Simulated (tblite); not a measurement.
A geometry optimisation, step by step.

Compound: C3H9BSi.
Numbering: `[BH2:1][C:2](=[CH2:3])[CH2:4][SiH3:5]` (hydrogens: H6, H7 on B1; H8, H9 on C3; H10, H11 on C4; H12, H13, H14 on Si5)

Computed with GFN2-xTB (tblite), gas phase: L-BFGS steps from a force-field or distance-geometry start until the largest atomic force falls under 0.01 eV/Å. 7 of its 121 geometries are shown.

Step 0: E = -378.5748 eV, largest atomic force 1.870 eV/Å
```
atom  x, y, z in Å  |  force x, y, z in eV/Å
B1     -1.535   -0.934   -0.533    0.108  -0.001   0.822
C2     -0.786    0.257    0.132   -0.229   0.216   0.291
C3     -1.313    1.470    0.125   -0.973   0.873  -0.216
C4      0.527    0.119    0.807   -0.036  -1.013   1.426
Si5     1.818   -0.510   -0.355    1.542  -0.208  -1.038
H6     -2.593   -1.206   -0.057    0.349   0.017  -0.554
H7     -0.950   -1.577   -1.308   -0.232  -0.143  -0.152
H8     -0.840    2.342    0.575   -0.073  -0.269  -0.221
H9     -2.278    1.648   -0.354    0.341   0.089   0.175
H10     0.889    1.051    1.282   -0.511  -0.414  -0.102
H11     0.441   -0.693    1.604    0.024   1.061  -0.571
H12     1.673   -1.959   -0.577    0.035   0.176  -0.020
H13     1.811    0.230   -1.646   -0.061  -0.235   0.326
H14     3.137   -0.237    0.284   -0.284  -0.151  -0.166
```

Step 20: E = -378.8094 eV, largest atomic force 0.114 eV/Å
```
atom  x, y, z in Å  |  force x, y, z in eV/Å
B1     -1.535   -0.940   -0.444   -0.001   0.003  -0.038
C2     -0.829    0.277    0.197    0.034  -0.055   0.061
C3     -1.359    1.500    0.135    0.055  -0.066  -0.006
C4      0.523    0.078    0.824    0.079  -0.020  -0.041
Si5     1.886   -0.517   -0.384   -0.075   0.015   0.048
H6     -2.658   -1.181   -0.218    0.018   0.028  -0.049
H7     -0.923   -1.600   -1.192   -0.056  -0.090   0.041
H8     -0.819    2.370    0.474   -0.040   0.068   0.017
H9     -2.327    1.671   -0.303   -0.011   0.044  -0.011
H10     0.841    1.012    1.295    0.019  -0.045  -0.003
H11     0.430   -0.666    1.621    0.023   0.039  -0.048
H12     1.772   -1.957   -0.642   -0.029   0.061  -0.006
H13     1.808    0.239   -1.635   -0.007  -0.013   0.017
H14     3.189   -0.286    0.249   -0.009   0.029   0.019
```

Step 40: E = -378.8705 eV, largest atomic force 0.104 eV/Å
```
atom  x, y, z in Å  |  force x, y, z in eV/Å
B1     -1.576   -0.969   -0.405    0.043   0.095   0.006
C2     -0.810    0.223    0.216    0.048   0.029  -0.006
C3     -1.335    1.455    0.138    0.000  -0.012  -0.025
C4      0.548    0.052    0.832    0.015  -0.012   0.029
Si5     1.901   -0.447   -0.419   -0.022  -0.002   0.007
H6     -2.697   -0.811   -0.696   -0.037  -0.078  -0.015
H7     -1.052   -1.990   -0.619    0.012  -0.025   0.052
H8     -0.813    2.337    0.486   -0.028  -0.036  -0.006
H9     -2.304    1.616   -0.301    0.002   0.066   0.003
H10     0.842    0.978    1.334    0.027   0.010  -0.041
H11     0.503   -0.715    1.607   -0.033  -0.067  -0.031
H12     1.789   -1.859   -0.781   -0.010  -0.028   0.013
H13     1.803    0.354   -1.641   -0.009   0.054   0.029
H14     3.200   -0.226    0.227   -0.008   0.007  -0.015
```

Step 60: E = -378.8891 eV, largest atomic force 0.045 eV/Å
```
atom  x, y, z in Å  |  force x, y, z in eV/Å
B1     -1.570   -0.986   -0.373   -0.034   0.016   0.024
C2     -0.800    0.232    0.187    0.006  -0.010  -0.009
C3     -1.307    1.471    0.110   -0.018  -0.004   0.019
C4      0.540    0.026    0.828   -0.002   0.006   0.003
Si5     1.893   -0.413   -0.442    0.002  -0.006  -0.019
H6     -2.603   -0.830   -0.901    0.019  -0.007  -0.001
H7     -1.142   -2.067   -0.244   -0.002  -0.005  -0.013
H8     -0.794    2.334    0.513   -0.004  -0.014  -0.027
H9     -2.265    1.663   -0.345    0.022   0.001  -0.016
H10     0.840    0.925    1.373    0.003   0.003   0.023
H11     0.470   -0.787    1.552    0.013   0.000   0.022
H12     1.769   -1.806   -0.873   -0.008  -0.001  -0.002
H13     1.772    0.461   -1.611    0.022   0.022   0.018
H14     3.197   -0.223    0.203   -0.020  -0.002  -0.022
```

Step 80: E = -378.8945 eV, largest atomic force 0.051 eV/Å
```
atom  x, y, z in Å  |  force x, y, z in eV/Å
B1     -1.580   -1.015   -0.321   -0.012   0.023   0.013
C2     -0.790    0.206    0.203    0.003   0.015   0.007
C3     -1.270    1.449    0.058   -0.001   0.016  -0.003
C4      0.542    0.008    0.864    0.001   0.001  -0.002
Si5     1.874   -0.365   -0.449   -0.011  -0.002   0.009
H6     -2.530   -0.853   -0.982   -0.007  -0.004   0.015
H7     -1.246   -2.100   -0.043    0.018  -0.048   0.000
H8     -0.747    2.319    0.430    0.001   0.008   0.007
H9     -2.212    1.639   -0.428   -0.006   0.001  -0.013
H10     0.828    0.897    1.430   -0.011  -0.007  -0.008
H11     0.488   -0.826    1.565    0.002   0.004  -0.009
H12     1.665   -1.704   -0.998    0.005  -0.015  -0.026
H13     1.776    0.629   -1.520    0.014   0.018  -0.017
H14     3.200   -0.287    0.169    0.003  -0.009   0.027
```

Step 100: E = -378.9039 eV, largest atomic force 0.033 eV/Å
```
atom  x, y, z in Å  |  force x, y, z in eV/Å
B1     -1.601   -1.050   -0.242    0.001  -0.009  -0.001
C2     -0.799    0.193    0.206    0.003   0.007  -0.003
C3     -1.249    1.434   -0.026   -0.001  -0.002   0.011
C4      0.533    0.007    0.869   -0.001   0.005  -0.003
Si5     1.873   -0.329   -0.446    0.006  -0.020   0.025
H6     -2.643   -0.920   -0.760    0.012  -0.003   0.009
H7     -1.175   -2.124   -0.054   -0.025   0.004  -0.007
H8     -0.700    2.314    0.279    0.003   0.000  -0.013
H9     -2.185    1.614   -0.527   -0.010  -0.007   0.010
H10     0.808    0.897    1.440   -0.002   0.005  -0.001
H11     0.490   -0.829    1.568    0.003  -0.003  -0.021
H12     1.564   -1.548   -1.196    0.009   0.020   0.015
H13     1.918    0.810   -1.365    0.011   0.011  -0.016
H14     3.166   -0.472    0.231   -0.009  -0.008  -0.007
```

Step 120: E = -378.9051 eV, largest atomic force 0.009 eV/Å
```
atom  x, y, z in Å  |  force x, y, z in eV/Å
B1     -1.614   -1.054   -0.226   -0.001   0.001   0.000
C2     -0.801    0.190    0.201   -0.004  -0.001   0.000
C3     -1.254    1.429   -0.037   -0.001  -0.001   0.002
C4      0.535    0.009    0.859   -0.002   0.001  -0.002
Si5     1.887   -0.317   -0.445    0.000  -0.008  -0.003
H6     -2.663   -0.922   -0.725    0.004   0.001   0.001
H7     -1.195   -2.131   -0.040    0.000   0.000   0.001
H8     -0.700    2.313    0.246    0.002  -0.004  -0.001
H9     -2.198    1.601   -0.526    0.001   0.000   0.001
H10     0.802    0.896    1.438    0.004   0.003  -0.001
H11     0.497   -0.834    1.550   -0.004   0.000   0.001
H12     1.563   -1.513   -1.224    0.001   0.007   0.000
H13     1.975    0.840   -1.340    0.001  -0.002   0.002
H14     3.164   -0.509    0.247    0.001   0.002   0.000
```

**Question.** Summarise the path.

**Answer.** The energy falls by 0.3303 eV from step 0 to step 120; nine tenths of that is first reached at step 42. It rises by more than 0.2 meV at step 30. The largest force goes from 1.870 to 0.009 eV/Å. Among the bonds C4–Si5 changes most, from 1.847 to 1.906 Å; the atoms move by 0.546 Å rms after alignment.

**Question.** Follow the three bonds and two angles with the largest change from start to end.

**Answer.** 
```csv
step,E above end (eV),largest force (eV/Å),C4–Si5 (Å),C4–H11 (Å),Si5–H14 (Å),H6–B1–H7 (°),Si5–C4–H11 (°)
0,0.3303,1.870,1.847,1.141,1.491,125.9,104.5
5,0.1278,0.182,1.900,1.094,1.459,120.4,108.3
10,0.1096,0.149,1.912,1.093,1.470,119.1,107.7
16,0.1015,0.101,1.905,1.092,1.468,119.1,107.8
21,0.0941,0.135,1.914,1.095,1.466,121.0,108.2
26,0.0797,0.165,1.900,1.088,1.467,120.5,108.1
31,0.0617,0.121,1.907,1.095,1.467,119.3,107.5
37,0.0396,0.123,1.911,1.091,1.467,119.0,107.7
42,0.0322,0.088,1.905,1.092,1.467,120.3,108.3
47,0.0247,0.086,1.915,1.094,1.466,119.5,108.2
52,0.0209,0.051,1.906,1.091,1.467,119.6,108.4
57,0.0168,0.036,1.908,1.091,1.467,119.5,108.6
63,0.0151,0.039,1.909,1.091,1.466,119.9,108.3
68,0.0141,0.042,1.907,1.091,1.465,119.5,108.3
73,0.0129,0.045,1.909,1.091,1.467,119.6,108.8
78,0.0108,0.055,1.906,1.090,1.466,119.6,109.1
83,0.0095,0.036,1.907,1.091,1.466,119.7,109.1
89,0.0056,0.052,1.907,1.090,1.465,119.4,109.2
94,0.0025,0.052,1.906,1.090,1.464,119.5,109.5
99,0.0014,0.040,1.907,1.090,1.466,119.8,109.7
104,0.0007,0.040,1.906,1.090,1.465,119.6,109.2
110,0.0003,0.016,1.906,1.090,1.465,119.6,109.2
115,0.0002,0.019,1.907,1.090,1.466,119.6,109.1
120,0.0000,0.009,1.906,1.090,1.466,119.6,109.0
```

The cost below is that of the whole relaxation. Time: 0.93 s of wall time. Hardware: one thread of an Arm Neoverse N1, shared host with 64 logical CPUs at a one-minute load of 57.
